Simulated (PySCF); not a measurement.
# Electronic absorption of C5H5F3N2

Species: C5H5F3N2.
Geometry (GFN2-xTB, Å), atoms numbered from 1 in this order:
```
atom  x, y, z in Å
F1    -3.193    0.747    0.149
C2    -1.972    0.322   -0.216
F3    -2.118   -0.943   -0.631
F4    -1.630    1.041   -1.297
C5    -0.964    0.454    0.913
C6     0.377   -0.039    0.477
C7     1.018   -1.234    0.851
N8     2.184   -1.349    0.251
N9     2.312   -0.266   -0.506
C10    1.251    0.557   -0.409
H11   -0.929    1.508    1.196
H12   -1.333   -0.135    1.754
H13    0.673   -1.990    1.525
H14    3.139   -0.143   -1.068
H15    1.181    1.477   -0.953
```

Level of theory: TDDFT B3LYP/def2-SVPD, vertical, gas phase, core orbitals frozen in the response in PySCF 2.14.0, density-fitted response routines.

Task: What does the calculation give for the low-lying excited states?

Result: 

| state | E (eV) | ν̃ (cm⁻¹) | f | main configurations (H = HOMO, L = LUMO) |
| --- | --- | --- | --- | --- |
| S1 | 6.50 | 52400 | 0.045 | H→L (56%), H→L+1 (22%), H-1→L (11%) |
| S2 | 6.56 | 52950 | 0.011 | H→L+1 (66%), H-1→L (19%) |
| S3 | 6.62 | 53430 | 0.0054 | H-2→L (92%) |
| S4 | 6.80 | 54860 | 0.017 | H→L+2 (51%), H-1→L (22%), H→L (21%) |
| S5 | 6.96 | 56170 | 0.013 | H-1→L+1 (75%) |
| S6 | 7.09 | 57160 | 0.047 | H→L+2 (36%), H→L+3 (17%), H-1→L (15%) |
| S7 | 7.41 | 59790 | 0.016 | H-1→L+2 (80%), H-1→L+1 (8%) |
| S8 | 7.58 | 61130 | 0.0024 | H-2→L+1 (89%) |

Triplets (Tamm–Dancoff): T1 4.67 eV, H→L (82%), H-1→L (10%); T2 5.33 eV, H-1→L (78%), H→L (12%); T3 5.84 eV, H-2→L (84%).

The lowest singlet comes at 191 nm (627 kJ/mol) in the vacuum ultraviolet; it is of moderate strength; its leading configuration is HOMO→LUMO (56%). The strongest level in the table is S6 at 7.09 eV (175 nm, f = 0.047). Löwdin shares by element: HOMO carbon 51% or more, nitrogen 31% (atoms not listed hold the other 17%); LUMO nitrogen 38%, carbon 36% or more (atoms not listed hold the other 26%). Orbital energies (eV): HOMO-3 -10.86, HOMO-2 -8.20, HOMO-1 -7.64, HOMO -7.22, LUMO -0.21, LUMO+1 0.28, LUMO+2 0.56. Of the 8 states listed, 6 reach f = 0.01 and none stays under 0.0005. Weighted by f, the mean energy of these states is 6.86 eV. The window holds the lowest 8 singlets.

Time: 42 s. Hardware: one thread, x86-64 server, no GPU (shared host).

One conformer stands for the species.
